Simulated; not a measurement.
A set of 12 reactions (group exchange), with CCSD(T)/CBS values in kJ/mol:

```
                                                                              reaction     ΔE
                                     `CN(C)BF` + `O=C/C=C\O` → `O/C=C/BF` + `CN(C)C=O`   76.0
                `[OH][Sn][O][SiH3]` + `NC(O)(F)F` → `[OH][Sn][OH]` + `NC(F)(F)O[SiH3]`   21.8
                                       `N=C(N)BF` + `CC[Te]C` → `C[Te]BF` + `CCC(=N)N`  -56.4
             `[GeH3][SiH2][GeH2][GeH3]` + GeH₄ → `[GeH3][SiH2][GeH3]` + `[GeH3][GeH3]`    8.0
                                `CO[B](C)[AlH2]` + GeH₄ → `C[B]([AlH2])[GeH3]` + CH₃OH  137.6
`[GeH3][SiH2][GeH2][GeH3]` + `FC1CC1` → `F[C@H]1C[C@@H]1[GeH3]` + `[GeH3][SiH2][GeH3]`   49.5
                                      `CC[SiH](F)Br` + SiH₄ → `CC[SiH](F)[SiH3]` + HBr  116.1
                                             `COB(C)S` + `CCSSC` → `CCSSCC` + `CB(O)S`  -55.0
                                            `CC[SiH]` + `COBO` → `CCB(O)OC` + `[SiH2]`   -5.4
                                 `CB/N=[CH]\[GaH2]` + `BCl` → `Cl[BH][GaH2]` + `C=NBC`  -41.2
                                                 `OBSCO` + `FCCl` → `BSCO` + `OC(F)Cl`  151.4
                                      `C[Se][SiH](F)Cl` + CH₄ → `C[Se]C` + `F[SiH2]Cl`  113.7
```

Isolated molecules relaxed with PBE0-D4/def2-TZVP; ΔE leaves out vibrations. CCSD(T)/CBS adds triple-zeta CCSD(T) − MP2 to the extrapolated MP2 energy (def2 sets, frozen cores). This one scheme is used for every species. Double bonds are as drawn, so ΔE can hold a change between cis and trans. DFT in def2-TZVPP. B3LYP here is the variant with VWN-RPA as its local correlation; programs differ in this. def2 core potentials past Kr. For Br, Ga, Ge, Se, Sn, Te outer-core shells are correlated without core-valence functions, which leaves a few kJ/mol of doubt a bond. Scalar relativity is left out up to krypton. Each species was taken in one conformer, which may not be the lowest. Close contacts that the SMILES don't draw, and that count in the energies: H···Ga 2.00 Å in `CB/N=[CH]\[GaH2]`.

**Question.** Give the mean, mean absolute and largest difference (level minus CCSD(T)/CBS, kJ/mol) for: ωB97X-V, ωB97M-V, B2PLYP, PBE, r2SCAN, PBE0, B3LYP, MP2/def2-TZVPP, CCSD/def2-TZVPP, CCSD(T)/def2-TZVPP, MP2/def2-QZVPP, HF/CBS(def2), MP2/CBS(def2), CCSD/CBS(def2). (An estimate is asked.)

**Answer.** The program gave:
```json
{"level": "ωB97X-V", "mean": "-1.3", "mean absolute": "3.4", "largest": "7.6"}
{"level": "ωB97M-V", "mean": "0.3", "mean absolute": "2.6", "largest": "9.8"}
{"level": "B2PLYP", "mean": "0.2", "mean absolute": "3.4", "largest": "10.8"}
{"level": "PBE", "mean": "-4.0", "mean absolute": "7.2", "largest": "-23.7"}
{"level": "r2SCAN", "mean": "-1.3", "mean absolute": "4.6", "largest": "-10.4"}
{"level": "PBE0", "mean": "-3.0", "mean absolute": "5.2", "largest": "-14.2"}
{"level": "B3LYP", "mean": "-1.3", "mean absolute": "6.0", "largest": "-17.1"}
{"level": "MP2/def2-TZVPP", "mean": "1.4", "mean absolute": "3.5", "largest": "8.1"}
{"level": "CCSD/def2-TZVPP", "mean": "-1.4", "mean absolute": "3.1", "largest": "-8.6"}
{"level": "CCSD(T)/def2-TZVPP", "mean": "-0.8", "mean absolute": "2.7", "largest": "-6.6"}
{"level": "MP2/def2-QZVPP", "mean": "2.0", "mean absolute": "3.3", "largest": "10.0"}
{"level": "HF/CBS(def2)", "mean": "0.4", "mean absolute": "9.3", "largest": "-22.5"}
{"level": "MP2/CBS(def2)", "mean": "2.2", "mean absolute": "3.3", "largest": "11.4"}
{"level": "CCSD/CBS(def2)", "mean": "-0.6", "mean absolute": "1.5", "largest": "-4.2"}
```

The largest T1 diagnostic in the set is 0.018, for `O=C/C=C\O` (customary mark 0.02).

CCSD(T)/CBS is a level of theory with its own doubt, and the functionals carry their triple-zeta basis error, so these figures describe this set and don't rank the functionals.

Wall times of runs on species here (2 to 16 atoms): PBE0-D4/def2-TZVPP single point (45 runs), 0.25 to 7 s each on 2 to 4 threads, plus one NVIDIA H100 GPU for 3 of the runs; B97M-V/def2-TZVPP single point (37 runs), 0.65 to 19 s each on 2 to 4 threads, plus one NVIDIA H100 GPU for 2 of the runs; wB97M-V/def2-TZVPP single point (45 runs), 0.85 to 23 s each on 2 to 4 threads, plus one NVIDIA H100 GPU for 3 of the runs; MP2/def2-QZVPP single point (35 runs), 5.5 to 44 s each on 2 to 4 threads, plus one NVIDIA H100 GPU for 4 of the runs; PBE0-D4/def2-TZVP relaxation (44 runs), 0.85 s to 2.2 min each on 2 to 4 threads, plus one NVIDIA H100 GPU for 4 of the runs; PBE0-D4/def2-TZVP vibrational analysis (37 runs), 0.9 s to 5.2 min each on 2 to 4 threads, plus one NVIDIA H100 GPU for 2 of the runs. They ran on various AMD EPYC, Arm Neoverse and Intel Xeon processors (where recorded). Some hosts and some GPUs were shared, so the times are rough. The program was a development build.
